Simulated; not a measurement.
Harmonic frequencies (cm⁻¹) at PBE0-D4/def2-TZVP from the program: 81, 143, 178, 240, 324, 439, 483, 564, 640, 645, 761, 795, 850, 905, 983, 1133, 1170, 1292, 1453, 1486, 1498, 2196, 2203, 2230, 3027, 3089, 3109.

**Question.** Which molecule is it?
A. `CN1[SiH2][SiH]1F`
B. `C=C[SiH2][AlH2]`
C. `CO[CH2][AlH2]`
D. `C=C(C)O`

**Answer.** A.

Wall times of runs on species here: PBE0-D4/def2-TZVP vibrational analysis (4 runs), 61 s to 3.4 min each. They ran on 2 to 4 threads of Arm Neoverse V1 (where recorded). Some shared hosts; development build.
